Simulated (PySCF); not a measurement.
One of the candidates below gave these computed data.

All candidates are C2H12OSi3.

| technique | computed result |
| --- | --- |
| UV, first state | lowest singlet excitation: 7.00 eV (177 nm, f = 0.003) [TDDFT CAM-B3LYP/def2-SVPD] |
| Polarisability | 106.7 au [CAM-B3LYP/def2-SVPD] |
| 13C NMR | chemical shifts (computed TMS as zero) by class: 14.5 (1 C), 0.0 (1 C) ppm [GIAO PBE0/pcSseg-1] |
| 1H NMR | chemical shifts (computed TMS as zero) by class: 5.14 (3 H), 5.01 (2 H), 3.89 (3 H), 0.98 (2 H), 0.45 (2 H) ppm [GIAO PBE0/pcSseg-1] |
| Triplet | lowest triplet excitation (Tamm–Dancoff): 6.71 eV [TDA CAM-B3LYP/def2-SVPD] |
| Rotational structure | rotational constants A, B, C: 6.569, 0.512, 0.486 GHz [GFN2-xTB] |
| NMR, other nuclei | isotropic shieldings of nuclei other than C and H, by class: 326 (1 O), 373 (1 Si), 393 (1 Si), 415 (1 Si) ppm [GIAO PBE0/pcSseg-1] |
| Dipole | 0.21 D [CAM-B3LYP/def2-SVPD] |

The electronic properties come from PySCF, for the isolated species, density fitting. Levels stand in brackets. The structure is a single GFN2-xTB conformer in the gas phase; no vibrational or solvent corrections. NMR values are class means; diastereotopic atoms form classes of their own.

Problem. Which candidate is it?
A. `COC[SiH]([SiH3])[SiH3]`
B. `[SiH3]OCC([SiH3])[SiH3]`
C. `[SiH3]CC[SiH2]O[SiH3]`
D. `CCO[SiH]([SiH3])[SiH3]`

Solution. C. It is `[SiH3]CC[SiH2]O[SiH3]`. Numbering: `[SiH3:1][CH2:2][CH2:3][SiH2:4][O:5][SiH3:6]`. Its formula, C2H12OSi3, gives 0 degrees of unsaturation, so no ring and no π bond. 2 carbons fall into 2 classes; from least to most shielded: sp3 carbon bound to silicon [C3] (14.5 ppm), sp3 carbon bound to silicon [C2] (0.0 ppm). Hydrogen classes from least to most shielded: 3 H on an oxygen-bound silicon, Si6 (5.14 ppm), 2 H on an oxygen-bound silicon, Si4 (5.01 ppm), 3 H on an SiH3 silicon, Si1 (3.89 ppm), 2 H on an sp3 carbon bound to silicon, C3 (0.98 ppm), 2 H on an sp3 carbon bound to silicon, C2 (0.45 ppm). The other shieldings belong to: 326 ppm, siloxane oxygen [O5]; 373 ppm, oxygen-bound silicon [Si4]; 393 ppm, oxygen-bound silicon [Si6]; 415 ppm, SiH3 silicon [Si1]. By its constants the optimised geometry is an asymmetric top.

The others, at the same levels:
- `[SiH3]OCC([SiH3])[SiH3]` fails: its computed 13C shifts are 68.2 (1 C), 9.1 (1 C) ppm, 1H shifts are 4.88 (3 H), 3.87 (6 H), 3.85 (2 H), 1.12 (1 H) ppm and rotational constant A is 3.049 GHz (against 6.569 GHz).
- `COC[SiH]([SiH3])[SiH3]` fails: its computed 13C shifts are 64.9 (1 C), 63.4 (1 C) ppm, 1H shifts are 4.24 (1 H), 3.51 (3 H), 3.44 (6 H), 3.25 (2 H) ppm and lowest triplet excitation (Tamm–Dancoff) is 5.85 eV (against 6.71 eV).
- `CCO[SiH]([SiH3])[SiH3]` fails: its computed 13C shifts are 65.5 (1 C), 20.9 (1 C) ppm, 1H shifts are 5.91 (1 H), 3.68 (2 H), 3.48 (6 H), 1.25 (3 H) ppm and rotational constant A is 1.701 GHz (against 6.569 GHz).

Each candidate is one conformer, not necessarily the lowest. The conformers computed, where there is a choice (atom-mapped SMILES and torsion angles):
- `[SiH3:1][CH2:2][CH2:3][SiH2:4][O:5][SiH3:6]`: Si1–C2–C3–Si4 180°, C2–C3–Si4–O5 178°, C3–Si4–O5–Si6 -173°
- `[SiH3:1][O:2][CH2:3][CH:4]([SiH3:5])[SiH3:6]`: Si1–O2–C3–C4 -165°, O2–C3–C4–Si5 -36°
- `[CH3:1][O:2][CH2:3][SiH:4]([SiH3:5])[SiH3:6]`: C1–O2–C3–Si4 -177°, O2–C3–Si4–Si5 157°
- `[CH3:1][CH2:2][O:3][SiH:4]([SiH3:5])[SiH3:6]`: C1–C2–O3–Si4 -160°, C2–O3–Si4–Si5 179°

Wall times with 18 atoms in the input: PBE0/pcSseg-1 NMR shielding (4 runs), 26 to 66 s each; TDDFT B3LYP/def2-SVPD, 82 s; TDDFT CAM-B3LYP/def2-SVPD (2 runs), 64 s to 1.8 min each; TDDFT PBE0/def2-SVPD, 89 s. They ran on one thread of various Arm Neoverse processors. This isn't a like-for-like benchmark. The hosts were shared, so the times are rough.
